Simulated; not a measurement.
Worked example: the barrier

An elementary step of CH6BClF2Si, closed shell (CH₃BF₂ ([CH3][B]([F])[F]) + SiH₃Cl ([SiH3][Cl]) → BClF₂ ([F][B]([F])[Cl]) + CH₆Si ([CH3][SiH3]); bonds formed: B1–Cl6, C2–Si5; bonds broken: B1–C2, Si5–Cl6). “Start” is the structure reached by relaxing down from the saddle towards the reactants; PBE0-D4/def2-TZVP structures. The saddle:

```xyz
12
angstrom
B -1.1649 -0.0940 -0.5299
C 0.4920 -0.3870 -0.9002
F -1.9075 -0.5500 -1.5558
F -1.3865 1.2374 -0.2414
Si 0.5511 0.4796 1.1306
Cl -1.4702 -1.1332 1.0649
H 1.4182 1.5127 0.5139
H -0.3434 1.1714 2.0708
H 1.3814 -0.5418 1.8024
H 0.7970 0.3411 -1.6505
H 0.2406 -1.3481 -1.3592
H 1.3921 -0.6882 -0.3457
```

Basis: def2-TZVPP and def2-QZVPP; cores frozen in the correlated methods.

Energies in eV:

| quantity | saddle | start |
| --- | --- | --- |
| Hartree–Fock, triple zeta (X = 3) | -27580.42728 | -27583.74935 |
| Hartree–Fock, quadruple zeta (X = 4) | -27581.34086 | -27584.67149 |
| MP2 correlation, X = 3 | -30.77182 | -29.74725 |
| MP2 correlation, X = 4 | -33.39836 | -32.35817 |
| CCSD(T) correlation, X = 3 | -33.23411 | -32.29505 |

Q: Work out the barrier at the basis limit: extrapolate Hartree–Fock as E(X) = E∞ + A exp(−7.88 √X) and the MP2 correlation as E(X) = E∞ + B X^−2.97 (the exponents that Neese and Valeev fitted for def2-TZVPP and QZVPP), then add CCSD(T) − MP2 in triple zeta.

A: Each step is linear, so take the differences first (saddle − start): Hartree–Fock 3.32207 (X = 3) and 3.33063 (X = 4); MP2 correlation -1.02457 and -1.04019; CCSD(T) correlation -0.93906.
Two points give E∞ = E(4) + w [E(4) − E(3)], with w = 1/(exp(7.88 (2 − √3)) − 1) = 0.1377 for Hartree–Fock and w = 1/((4/3)^2.97 − 1) = 0.7407 for the correlation.
Hartree–Fock: 3.33063 + 0.1377 × 0.00856 = 3.3318 eV.
MP2 correlation: -1.04019 + 0.7407 × (-0.01562) = -1.0518 eV.
CCSD(T) − MP2: -0.93906 − (-1.02457) = 0.0855 eV.
Sum: 3.3318 + (-1.0518) + 0.0855 = 2.3655 eV, or 54.55 kcal/mol. Plain CCSD(T) in triple zeta gives 2.3830 eV, so the larger basis shifts the result by -0.0175 eV.

The T1 diagnostic stays at or below 0.012.

Ligand swaps between two centres remove the fluorinated layer in thermal atomic layer etching, and scramble precursors in the gas phase.

Labels in which every atom is bracketed show which atoms are joined, not bond orders.

For scale, one of the runs: CCSD(T)/def2-TZVPP, 292 basis functions, launched by `dft run in.yaml --threads 8 --pin off --events-out ev --progress --plain --max-ram 19148MiB`. Time: 3.8 min of wall clock on 8 CPU threads of an Arm Neoverse V2; the host was shared. Peak host memory: 9.5 GiB.
